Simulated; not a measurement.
Reactions of C$_{3}$H$_{9}$FSi, SMILES `C[SiH2]C(C)F`.

Isolated molecules relaxed with PBE0-D4/def2-TZVP; ΔE leaves out vibrations. CBS: MP2 limit from def2 TZ/QZ plus the TZ coupled-cluster correction, frozen cores. This one scheme is used for every species. For Br outer-core shells are correlated without core-valence functions, which leaves a few kJ/mol of doubt a bond. Scalar relativity is left out up to krypton. Each species was taken in one conformer, which may not be the lowest.

```csv
reaction,MP2/CBS(def2) (eV),HF/CBS(def2) (eV),CCSD/CBS(def2) (eV),CCSD(T)/CBS(def2) (eV)
`C[SiH2]C(C)F` + `OC#C[SiH3]` → `COC#C[SiH3]` + `C[SiH2]CF`,0.58,0.38,0.54,0.55
`C[SiH2]C(C)F` + H₂S → `CC(F)S` + `C[SiH3]`,0.18,0.16,0.21,0.20
`C[SiH2]C(C)F` + HBr → `C[SiH2]C(F)Br` + CH₄,0.05,0.18,0.12,0.09
`C[SiH2]C(C)F` + H–F → `CC(F)[SiH2]F` + CH₄,-1.38,-1.68,-1.41,-1.38
`C[SiH2]C(C)F` + `N=CO` → `C[SiH2]C(=N)O` + `CCF`,-0.17,-0.19,-0.15,-0.16
`C[SiH2]C(C)F` → `C[SiH2]C` + `[CH]F`,3.91,3.13,3.61,3.64
`C[SiH2]C(C)F` + H₂O → `C[SiH2]C(C)O` + H–F,0.01,0.19,0.07,0.06
`C[SiH2]C(C)F` + `C=CS` → `C=CS[SiH2]C` + `CCF`,-0.92,-0.91,-0.85,-0.85
`C[SiH2]C(C)F` + `BNB` → `BN(B)[SiH2]C` + `CCF`,-0.61,-0.65,-0.58,-0.57
`C[SiH2]C(C)F` + NH₃ → `CC(F)[SiH2]N` + CH₄,-0.55,-0.66,-0.54,-0.53
```

Largest T1 diagnostic: 0.018, for `[CH]F`.

Wall-clock times of runs on species here (2 to 15 atoms): PBE0-D4/def2-TZVP relaxation (25 runs), 0.6 to 75 s each on 2 to 4 threads, plus one NVIDIA H100 GPU for one of the runs; PBE0-D4/def2-TZVP vibrational analysis (22 runs), 0.8 s to 4.8 min each on 2 to 4 threads. They ran on various AMD EPYC, Arm Neoverse and Intel Xeon processors (where recorded). Some hosts and some GPUs were shared with other jobs. The program was a development build.
